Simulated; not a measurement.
Ideal-gas functions of `C[O][Mo](=[O])(=[O])[F]` at 400 K and 1 bar, from a frequency run at PBE0-D4/def2-TZVP.

Molar mass 177.97 g/mol, point group C1 (symmetry number 1), electronic degeneracy 1, moments of inertia 138.183, 267.256, 283.965 u Å². Harmonic wavenumbers (cm⁻¹, unscaled): 48, 84, 110, 211, 244, 274, 299, 364, 630, 708, 1045, 1068, 1145, 1169, 1185, 1472, 1482, 1489, 3040, 3125, 3131.

Use S(trans) = R[1.5 ln M + 2.5 ln T − 1.1517]; rotational temperatures θ = 24.2544 K / I; S(rot) = R[ln(√π/σ · √(T³/θAθBθC)) + 1.5]; for each mode x = 1.438777 ν̃/T, S = R[x/(eˣ − 1) − ln(1 − e⁻ˣ)] and H = RT x/(eˣ − 1); 1 cm⁻¹ = 0.0119627 kJ/mol; R = 8.31446 J/(mol·K).

Q: By hand: the entropy, in J/(mol·K).

A: Translation 179.6. Rotation: θ = 0.1755, 0.0908, 0.0854 K, giving 119.4. Vibration, mode by mode: 22.93, 18.30, 16.08, 10.80, 9.66, 8.76, 8.10, 6.64, 3.09, 2.48, 0.94, 0.88, 0.70, 0.65, 0.62, 0.26, 0.26, 0.25, 0.00, 0.00, 0.00, in all 111.4. Electronic 0.0. Sum 410.4 J/(mol·K).

Q: By hand: H − E and G − E in kJ/mol, counted from the electronic energy.

A: Zero-point energy ½ × 22323 × 0.0119627 = 133.5; thermal vibration 21.4; translation, rotation and pV give 4 RT = 13.3. H − E = 168.2 kJ/mol, and G − E = 168.2 − 400 × 410.4/1000 = 4.0 kJ/mol.

Vibration gives 27 % of the entropy, 57.3 J/(mol·K) of it from the modes under 150 cm⁻¹: soft modes count most, and the harmonic formula is weakest for them. The sum counts one conformer and one mirror image; others add a mixing term.

Wall times of runs on this molecule (9 atoms): PBE0-D4/def2-TZVP relaxation, 48 s; PBE0-D4/def2-TZVP vibrational analysis, 2.7 min. They ran on 4 threads of Arm Neoverse V1. The hosts were shared, and the program was a development build.
